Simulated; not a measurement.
Species: Mt I. Configuration: [Rn] 5f14 6d7 7s1 6f1 (a chosen configuration; the ground configuration is not known). Method: Dirac Kohn-Sham, PBEsol, spin-unpolarised, spherical densities, finite nucleus; open shells are shared between the two j in proportion to 2j + 1; Fermi nuclear charge, rms radius 6.02 fm (estimated from 0.836 A^(1/3) + 0.57 fm); computed with a radial shooting solver on a logarithmic mesh with Libxc functionals.

Unscreened Slater integrals over Kohn-Sham orbitals (hartree). Large and small components are both included.

integral              value
F0(6f7/2,6f7/2)    0.051958
F2(6f7/2,6f7/2)    0.030294
F4(6f7/2,6f7/2)    0.020678
F6(6f7/2,6f7/2)    0.015478
F0(6f7/2,6f5/2)    0.051959
F2(6f7/2,6f5/2)    0.030293
F4(6f7/2,6f5/2)    0.020677
G2(6f7/2,6f5/2)    0.030293
G4(6f7/2,6f5/2)    0.020677
G6(6f7/2,6f5/2)    0.015478
F0(6f7/2,6d5/2)    0.063526
F2(6f7/2,6d5/2)   0.0017615
F4(6f7/2,6d5/2)  0.00019070
G1(6f7/2,6d5/2)  0.00010107
G3(6f7/2,6d5/2)  5.7558e-05
G5(6f7/2,6d5/2)  3.9327e-05
F0(6f7/2,6d3/2)    0.063528
F2(6f7/2,6d3/2)   0.0015148
G3(6f7/2,6d3/2)  4.0644e-05
G5(6f7/2,6d3/2)  2.7882e-05
F0(6f5/2,6f5/2)    0.051961
F2(6f5/2,6f5/2)    0.030293
F4(6f5/2,6f5/2)    0.020677
F0(6f5/2,6d5/2)    0.063535
F2(6f5/2,6d5/2)   0.0017639
F4(6f5/2,6d5/2)  0.00019185
G1(6f5/2,6d5/2)  0.00010367
G3(6f5/2,6d5/2)  5.8858e-05
G5(6f5/2,6d5/2)  4.0167e-05
F0(6f5/2,6d3/2)    0.063537
F2(6f5/2,6d3/2)   0.0015170
G1(6f5/2,6d3/2)  7.2980e-05
G3(6f5/2,6d3/2)  4.1796e-05
F0(6d5/2,6d5/2)     0.45922
F2(6d5/2,6d5/2)     0.24069
F4(6d5/2,6d5/2)     0.15948
F0(6d5/2,6d3/2)     0.47587
F2(6d5/2,6d3/2)     0.24897
G2(6d5/2,6d3/2)     0.24770
G4(6d5/2,6d3/2)     0.16449
F0(6d3/2,6d3/2)     0.49471
F2(6d3/2,6d3/2)     0.26039

Time and hardware: the run behind this took 0.34 s of wall time on one thread (processor not recorded).
